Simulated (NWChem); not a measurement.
AlH3OCl2; SMILES of its parts O.[AlH]([Cl])[Cl]

```xyz
7

Al    -0.1721    -0.6863     0.0000
H     -0.2656    -2.2539     0.0000
Cl     0.3916     0.3100     1.8074
Cl     0.3916     0.3100    -1.8074
O     -2.0176     0.0445     0.0000
H     -2.1166     0.6128     0.7817
H     -2.1166     0.6128    -0.7817
```
Atoms are numbered in this order, from 1.

All runs: NWChem. Geometry: optimised at PBE0/def2-SVP. Atomic charges in e: unrestrained fits to the electrostatic potential beside Mulliken populations; buried atoms are poorly determined by the fit.

Task: Predict the results for B3LYP/def2-SVP. Quantities: ESP Al1; Mulliken Al1; ESP Cl3; Mulliken Cl3; ESP Cl4; Mulliken Cl4; ESP O5; Mulliken O5; relative RMS misfit of the potential (%).

Result: 
| Quantity | Result |
|---|---|
| ESP Al1 | 0.65 |
| Mulliken Al1 | 0.65 |
| ESP Cl3 | -0.33 |
| Mulliken Cl3 | -0.33 |
| ESP Cl4 | -0.33 |
| Mulliken Cl4 | -0.33 |
| ESP O5 | -0.54 |
| Mulliken O5 | -0.21 |
| relative RMS misfit of the potential (%) | 18 |
